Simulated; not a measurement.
Reactions of `F[CH2][Zn][F]`.

Computed with an electronic-structure code on PBE0-D4/def2-TZVP structures; ΔE is electronic, products minus reactants. CCSD(T)/CBS is the MP2 limit (def2-TZVPP, def2-QZVPP) plus CCSD(T) − MP2 in def2-TZVPP, frozen cores. This one scheme is used for every species. Elements past krypton have def2 core potentials. For I outer-core shells are correlated without core-valence functions, which leaves a few kJ/mol of doubt a bond. Scalar relativity is left out up to krypton. One conformer a species, not always the lowest.

| reaction | CCSD/CBS(def2) (kJ/mol) | CCSD(T)/CBS(def2) (kJ/mol) |
| --- | --- | --- |
| `F[CH2][Zn][F]` + `CI` → `FCCI` + `[F][ZnH]` | -13 | -14 |
| `F[CH2][Zn][F]` + `CCC` → `C[CH](C)[Zn][F]` + `CF` | -2 | -4 |
| `F[CH2][Zn][F]` + `[CH2]1[NH][AlH]1` → `FC[N]1[CH2][AlH]1` + `[F][ZnH]` | -22 | -22 |
| `F[CH2][Zn][F]` + H₂ → `[CH3][Zn][F]` + H–F | -149 | -148 |
| `F[CH2][Zn][F]` + H₂ → `[F][ZnH]` + `CF` | -62 | -57 |

Largest T1 diagnostic: 0.018, for `[F][ZnH]`.

Wall times of runs on species here: MP2/def2-QZVPP single point (4 runs), 7.5 to 22 s each. They ran on 2 to 4 threads of Arm Neoverse V2 (where recorded). Some shared hosts; development build.
